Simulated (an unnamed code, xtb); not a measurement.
# C4H10BNSi: 8 structures ranked

8 gas-phase structures of C4H10BNSi, from a drawn sample of its isomers (lower ones may exist). Each was relaxed with GFN2-xTB; where two conformers were screened, the lower at r2SCAN-D4/def2-SVP is listed:

A. `CNB(C)C#C[SiH3]`, a singlet
B. `B1C[SiH2]C2(CC2)N1`, a singlet
C. `CN1B[SiH2]C=CC1`, a singlet
D. `C#CCB(C)N[SiH3]`, a singlet
E. `CC#CCBN[SiH3]`, a singlet
F. `C#CCBN(C)[SiH3]`, a singlet
G. `CCNBC#C[SiH3]`, a singlet
H. `CC#CB(N)C[SiH3]`, a singlet

Task: Make a reasoned guess at their ranking by r2SCAN-D4/def2-SVP single-point energy.

Result: Calculated order at r2SCAN-D4/def2-SVP: B (0.000), H (0.195), A (0.436), D (0.439), C (0.530), E (0.654), G (0.826), F (1.412) eV. Less than 1 kcal/mol parts A and D, so the order within that pair means little. CCSD(T)/def2-SVP + ΔMP2/def2-TZVPP after further relaxation puts H lowest instead.

Energies above the lowest of each column, in eV; the last columns are at PBE0-D3(BJ)/def2-SVP geometries and were run for some of them only (a dash: not run or not comparable):

```
structure  GFN2-xTB  HF/STO-3G  r2SCAN-D4/def2-SVP  PBE0-D3(BJ)/def2-SVP  CCSD(T)/def2-SVP + ΔMP2/def2-TZVPP
        B     0.000      0.000               0.000                 0.000                               0.092
        H     1.070      1.253               0.195                 0.429                               0.000
        A     1.063      1.105               0.436                 0.694                                   –
        D     0.543      1.343               0.439                 0.631                                   –
        C     0.325      0.780               0.530                 0.561                               0.452
        E     0.164      1.389               0.654                 0.810                                   –
        G     0.858      1.408               0.826                     –                                   –
        F     0.602      1.983               1.412                     –                                   –
```

CCSD(T)/def2-SVP + ΔMP2/def2-TZVPP puts H lowest of those it was run on; GFN2-xTB picks B, HF/STO-3G picks B, r2SCAN-D4/def2-SVP picks B, PBE0-D3(BJ)/def2-SVP picks B. CCSD(T)/def2-SVP + ΔMP2/def2-TZVPP orders those it was run on as H (0.000), B (0.092), C (0.452) eV. Flexible structures stand in one conformer each, not always the lowest. H keeps a small imaginary mode. Frequencies (GFN2-xTB) were run for B, C, H alone. ΔMP2 is the change of the MP2 energy from the smaller to the larger basis.

Over these structures GFN2-xTB departs from r2SCAN-D4/def2-SVP by 0.393 eV on average once a common shift is removed. The r2SCAN-D4/def2-SVP energy: about 2.2 s on a shared host (unnamed code).

Hardware for the timed runs behind this: 4 threads of Arm Neoverse V1. The machines were shared, and the unnamed code was a development build.
